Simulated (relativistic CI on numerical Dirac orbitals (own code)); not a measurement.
**Electric-dipole transitions in Rn⁶⁸⁺**

Calculated at this level of theory: Dirac-Coulomb-Breit CI, KLI orbitals optimised for each configuration, a model potential for QED, unscaled Slater integrals (own radial code, finite nucleus).

Configuration list (outside the closed core [Ne]): 3s2 3p6, 3s2 3p5 3d, 3s 3p6 3d, 3s2 3p5 4s, 3s2 3p5 4p, 3s2 3p5 4d, 3s2 3p5 4f, 3s 3p6 4s, 3p6 3d2, 3p5 3d3, 3p5 3d2 4s, 3p5 3d2 4p, 3p5 3d2 4d, 3p5 3d2 4f, 3p6 3d 4s, 3p5 3d 4s2, 3p5 3d 4s 4p, 3p5 3d 4s 4d, 3p5 3d 4s 4f. Double excitations out of closed p, d and f shells are left out; levels of such configurations are missing from the list, as are those of other unlisted configurations, and high levels can miss mixing partners.

```csv
λ vac (nm),Lower,Upper,A (s⁻¹),log gf,S velocity/length
0.26631,3s2 3p6 1S_0 [1],3s2 3p5 4d 3D°_1 [170],1.82e+14,-0.24,0.96
0.31072,3s2 3p6 1S_0 [1],3s2 3p5 4d 1P°_1 [137],3.98e+14,0.24,0.96
0.32576,3s2 3p5 3d 3F°_2 [10],3s2 3p5 4f 3G_3 [173],3.77e+14,0.62,0.98
0.32582,3s2 3p5 3d 3P°_0 [2],3s2 3p5 4f 3D_1 [147],1.93e+14,-0.04,0.97
0.32614,3s2 3p5 3d 3F°_3 [4],3s2 3p5 4f 3F_3 [151],7.63e+13,-0.07,0.98
0.32631,3s2 3p5 3d 3P°_1 [3],3s2 3p5 4f 3D_2 [150],2.28e+14,0.26,0.97
0.32661,3s2 3p5 3d 3D°_2 [5],3s2 3p5 4f 3F_3 [151],2.99e+14,0.52,0.98
0.32668,3s2 3p5 3d 3F°_3 [4],3s2 3p5 4f 3G_4 [149],3.75e+14,0.73,0.98
0.32706,3s2 3p5 3d 3D°_2 [5],3s2 3p5 4f 3D_2 [150],1.27e+14,0.01,0.97
0.32709,3s2 3p5 3d 3P°_1 [3],3s2 3p5 4f 3D_1 [147],1.87e+14,-0.05,0.96
0.32884,3s2 3p5 3d 3D°_1 [11],3s2 3p5 4f 3F_2 [174],3.31e+14,0.43,0.99
0.33699,3s2 3p5 3d 3F°_4 [6],3s2 3p5 4f 3F_4 [159],4.06e+13,-0.21,0.98
0.33771,3s2 3p5 3d 3P°_2 [12],3s2 3p5 4f 3D_3 [175],3.72e+14,0.65,0.97
0.33808,3s2 3p5 3d 3F°_3 [13],3s2 3p5 4f 3G_4 [176],3.86e+14,0.77,0.98
0.33814,3s2 3p5 3d 3F°_4 [6],3s2 3p5 4f 3G_5 [153],3.87e+14,0.86,0.98
0.33818,3s2 3p5 3d 1D°_2 [7],3s2 3p5 4f 1F_3 [157],3.22e+14,0.59,0.98
0.33888,3s2 3p5 3d 3D°_3 [8],3s2 3p5 4f 3F_4 [159],3.45e+14,0.73,0.98
0.33943,3s2 3p5 3d 3D°_3 [8],3s2 3p5 4f 1F_3 [157],6.57e+13,-0.10,0.97
0.34174,3s2 3p5 3d 1P°_1 [9],3s2 3p5 4f 1D_2 [161],3.08e+14,0.43,1.01
1.1575,3p6 3d2 1G_4 [22],3p5 3d3 1F°_3 [120],1.15e+13,0.21,0.96
1.1615,3s2 3p6 1S_0 [1],3s2 3p5 3d 3D°_1 [11],1.21e+13,-0.13,0.85
1.1676,3p6 3d2 1G_4 [22],3p5 3d3 1G°_4 [117],1.37e+13,0.40,0.90
1.1744,3p6 3d2 3F_4 [28],3p5 3d3 3F°_4 [141],1.02e+13,0.28,0.92
1.1747,3p6 3d2 3F_4 [28],3p5 3d3 3G°_5 [140],9.88e+12,0.35,0.98
1.2222,3s2 3p5 3d 1D°_2 [7],3s 3p6 3d 1D_2 [17],6.64e+12,-0.13,0.91
1.2345,3s2 3p5 3d 3F°_3 [4],3s 3p6 3d 3D_2 [15],1.19e+13,0.13,0.93
1.2347,3s2 3p5 3d 3F°_4 [6],3s 3p6 3d 3D_3 [16],1.10e+13,0.24,0.93
1.2605,3s2 3p5 3d 3D°_3 [8],3s 3p6 3d 3D_3 [16],4.39e+12,-0.14,0.95
2.4196,3s2 3p6 1S_0 [1],3s2 3p5 3d 1P°_1 [9],1.96e+12,-0.29,0.73
2.4597,3p6 3d2 1G_4 [22],3p5 3d3 1G°_4 [82],1.91e+12,0.19,0.81
```

Terms are leading LS components. Brackets give the number of a level in order of energy, since labels repeat. The list gives strong lines, with weight on those to low levels, among the lowest 200 of 1944 levels, so that lines to higher ones, which can be the strongest, are missing. Levels whose partners in the same complex of configurations lie outside the list can be far off, and so can their lines. Rates are taken at the computed energies, electric ones in the length gauge. A velocity-to-length ratio far from 1 marks an uncertain rate.

At this charge energies of transitions that change n are usually good to better than 1 %, and those within a shell (Δn = 0) to a few per cent.

LS names give the leading component of a level, which can be under half, so a name can repeat, a term be missing and a line seem to break the LS rules.

Timing: the calculation behind this took 1.1 s of wall time on one thread of Intel Xeon 6975P-C (Granite Rapids). The host was shared, so the time is rough.
